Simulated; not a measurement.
Task: Th37+, 53 electrons, occupied as [Kr] 4d10 4f7. All-electron calculation, non-relativistic Kohn-Sham, LB94 model potential, spin-polarised, spherical densities, point nucleus; open shells are filled with parallel spins first (spin-orbit coupling, left out, can overturn this in heavy ions); relativity is left out, which matters for an element this heavy. Program: a radial shooting solver on a logarithmic mesh with Libxc functionals. Some entries of the table are withheld. Estimate them.

| orbital | occ. | eigenvalue (eV) | r(max) (bohr) |
|---|---|---|---|
| 1s down | 1 | -97568.61 | 0.01116 |
| 1s up | 1 | -97568.60 | 0.01116 |
| 2s down | 1 | -17989.70 | 0.06037 |
| 2s up | 1 | -17989.19 | 0.06037 |
| 2p down | 3 | -17444.96 | 0.04672 |
| 2p up | 3 | -17444.59 | 0.04672 |
| 3s up | 1 | -5510.729 | 0.1631 |
| 3s down | 1 | -5507.410 | 0.1631 |
| 3p up | 3 | -5245.886 | 0.1529 |
| 3p down | 3 | -5243.263 | 0.1528 |
| 3d up | 5 | -4750.608 | 0.1192 |
| 3d down | 5 | -4749.495 | 0.1192 |
| 4s up | 1 | -2271.856 | 0.3493 |
| 4s down | 1 | -2259.551 | 0.3496 |
| 4p up | 3 | (1) | 0.3451 |
| 4p down | 3 | (2) | 0.3454 |
| 4d up | 5 | -1925.449 | 0.3300 |
| 4d down | 5 | -1912.741 | 0.3304 |
| 4f up | 7 | -1626.420 | 0.2729 |
| 4f down | 0 | -1614.254 | 0.2721 |

Result: 
(1) 4p up eigenvalue (eV): -2149.938
(2) 4p down eigenvalue (eV): -2137.506

The calculation behind this took 0.17 s of wall time on one thread (processor not recorded).
